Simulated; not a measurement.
Single points on cis-V(H2O)2(ox)2 (C₄H₄O₁₀V).

```yaml
crystal:
  periodic: [false, false, false]
  atoms:
    - {symbol: C, position_ang: [-2.140021, 1.739758, 0.238534]}
    - {symbol: C, position_ang: [-0.852873, 2.641149, 0.375837]}
    - {symbol: C, position_ang: [0.379643, -2.624134, -0.902562]}
    - {symbol: C, position_ang: [0.442001, -1.676165, -2.161597]}
    - {symbol: O, position_ang: [-0.007007, -0.285329, 2.179457]}
    - {symbol: O, position_ang: [2.176899, 0.199778, 0.267118]}
    - {symbol: O, position_ang: [-1.749159, 0.453373, 0.134522]}
    - {symbol: O, position_ang: [-3.269370, 2.152184, 0.248585]}
    - {symbol: O, position_ang: [-0.881341, 3.833341, 0.534801]}
    - {symbol: O, position_ang: [0.242927, 1.869464, 0.279739]}
    - {symbol: O, position_ang: [0.178035, -1.885070, 0.201015]}
    - {symbol: O, position_ang: [0.492176, -3.820786, -0.956292]}
    - {symbol: O, position_ang: [0.576374, -2.050712, -3.296083]}
    - {symbol: O, position_ang: [0.342812, -0.399117, -1.738012]}
    - {symbol: V, position_ang: [0.035291, 0.000013, 0.035079]}
    - {symbol: H, position_ang: [0.152184, -1.255809, 2.213429]}
    - {symbol: H, position_ang: [-0.933032, -0.175796, 2.481990]}
    - {symbol: H, position_ang: [2.230758, 1.157407, 0.486235]}
    - {symbol: H, position_ang: [2.583711, 0.126441, -0.621806]}
basis:
  gaussian: {orbitals: def2-TZVP, initial_orbitals: start.molden}
magnetization: {spin_polarized: true, initial_magnetization: 1}
hamiltonian: {xc: pbe}
correlation: {method: rpa}
scf: {omitted_lower_state_checks: [starts]}
```

The file start.molden holds the orbitals of an earlier run on this structure, at another level or in another basis.

```sh
$ dft run in.yaml --threads 2 --pin off --events-out ev --progress --plain --max-ram 31744MiB --backend cuda --devices 0, --max-vram 18GiB
```

It prints (some lines left out):

```
Functional definition: PBE
3465 factors; integrals over basis functions are off by at most 1.6e-3 eV
mean field evaluation 1: about -50355.5983 eV, gradient 1.4e1 eV
mean field evaluation 2: about -50356.1840 eV, gradient 8.0e-1 eV
mean field evaluation 4: about -50356.1803 eV, gradient 1.2e-1 eV
mean field evaluation 8: about -50356.1804 eV, gradient 4.7e-6 eV
mean field -50356.18037966 eV, -1850.5554963074 hartree, gradient 4.7e-6 eV, S^2 0.766546; 0 other end points of the search recorded, 0 dependent functions left out
19 core orbitals not correlated: weight in the atoms' cores, before any rotation towards them, 1.000 or more for the frozen orbitals, at most 0.000 for the correlated occupied ones
reference -50219.14528800 eV, -1845.5195495746 hartree; 47, 46 occupied and 437, 438 virtual orbitals, 3465 factors
Total energy: -50358.53147688 eV, -1850.6418975368 hartree
Checks for a lower state left out: starts
```

It took 7 s on 2 threads of AMD EPYC 7R13 on a shared host and a share (18 GiB) of an NVIDIA H100 80GB HBM3, peak host memory 2.9 GiB.

As the first input, with `gaussian: {orbitals: def2-SVP, initial_orbitals: start.molden}`, `hamiltonian: {xc: pbe, dispersion: d4}`, `output: {orbitals: {seedname: orbitals}}` and without the key `correlation` (abridged; 2.5 s):

```
Functional definition: PBE
mean field -50324.06037347 eV, -1849.3751078516 hartree, gradient 1.5e-5 eV, S^2 0.769132
Total energy: -50324.69068023 eV, -1849.3982711981 hartree
Checks for a lower state left out: starts
```

First input, but with `gaussian: {orbitals: def2-TZVP, fitting: {mean_field: def2-universal-jkfit}, initial_orbitals: start.molden}`, `hamiltonian: {xc: pbe, dispersion: d4}`, `output: {forces: true, orbitals: {seedname: orbitals}}` and without the key `correlation` (abridged; 3.5 s):

```
Functional definition: PBE
mean field -50356.18654452 eV, -1850.5557228621 hartree, gradient 1.3e-5 eV, S^2 0.766545
Total energy: -50356.81682530 eV, -1850.5788852532 hartree
Atom 0 force    -0.098369     0.122141     0.010283 eV/Å
Atom 1 force    -0.127640     0.182204     0.004500 eV/Å
Atom 2 force     0.014304    -0.177204    -0.134978 eV/Å
Atom 3 force     0.017328    -0.113642    -0.101688 eV/Å
Atom 4 force    -0.170714    -0.201967     0.126484 eV/Å
Atom 5 force     0.155581     0.206802    -0.141491 eV/Å
Atom 6 force    -0.264029     0.045705    -0.012083 eV/Å
Atom 7 force     0.199024    -0.112752    -0.003408 eV/Å
Atom 8 force     0.048195    -0.230460    -0.024710 eV/Å
Atom 9 force     0.033573     0.188183     0.028216 eV/Å
Atom 10 force     0.017485    -0.188433     0.031702 eV/Å
Atom 11 force    -0.021012     0.230798     0.052022 eV/Å
Atom 12 force    -0.023007     0.104945     0.202678 eV/Å
Atom 13 force     0.020235    -0.040619    -0.265155 eV/Å
Atom 14 force     0.008109    -0.001108     0.012521 eV/Å
Atom 15 force     0.037565     0.122110     0.051668 eV/Å
Atom 16 force     0.135180     0.049858    -0.001192 eV/Å
Atom 17 force     0.036708    -0.128341     0.035475 eV/Å
Atom 18 force    -0.018517    -0.058221     0.129156 eV/Å
Dipole moment:     0.832823    -0.026731     0.936754 e Å
Checks for a lower state left out: starts
```

First input, but with `gaussian: {orbitals: def2-SVP, initial_orbitals: start.molden}`, `hamiltonian: {xc: pbe0, dispersion: d4}`, `output: {orbitals: {seedname: orbitals}}` and without the key `correlation` (abridged; 3.3 s):

```
Functional definition: PBE0
mean field -50322.34103321 eV, -1849.3119232626 hartree, gradient 2.9e-6 eV, S^2 0.768093
Total energy: -50322.88429067 eV, -1849.3318876061 hartree
Checks for a lower state left out: starts
```

As the first input, with `gaussian: {orbitals: def2-TZVP, fitting: {mean_field: def2-universal-jkfit}, initial_orbitals: start.molden}`, `hamiltonian: {xc: {name: wB97X-V}}`, `output: {orbitals: {seedname: orbitals}}` and without the key `correlation` (abridged; 7 s):

```
Functional definition: wB97X-V
mean field -50374.62033648 eV, -1851.2331522217 hartree, gradient 1.4e-5 eV, S^2 0.758221
Total energy: -50374.62033391 eV, -1851.2331521272 hartree
Checks for a lower state left out: starts
```

As the first input, with `gaussian: {orbitals: def2-TZVP, fitting: {mean_field: def2-universal-jkfit}, initial_orbitals: start.molden}`, `hamiltonian: {xc: r2scan, dispersion: d4}`, `output: {orbitals: {seedname: orbitals}}` and without the key `correlation` (abridged; 4.2 s):

```
Functional definition: r2SCAN
mean field -50375.13594515 eV, -1851.2521004907 hartree, gradient 1.7e-5 eV, S^2 0.776772
Total energy: -50375.31452349 eV, -1851.2586631235 hartree
Checks for a lower state left out: starts
```

As the first input, with `gaussian: {orbitals: def2-TZVP, fitting: {mean_field: def2-universal-jkfit}, initial_orbitals: start.molden}`, `hamiltonian: {xc: pbe0, dispersion: d4}`, `output: {orbitals: {seedname: orbitals}}` and without the key `correlation` (abridged; 3.6 s):

```
Functional definition: PBE0
mean field -50354.45961281 eV, -1850.4922592921 hartree, gradient 9.5e-6 eV, S^2 0.764819
Total energy: -50355.00284954 eV, -1850.5122228739 hartree
Checks for a lower state left out: starts
```

Geometry: PBE-D4/def2-SVP.

Correlated methods freeze 19 core orbitals; core or outer-core shells of V are correlated, in sets that lack core-valence functions. Single mean-field runs in def2-TZVP are fitted with def2-universal-jkfit.
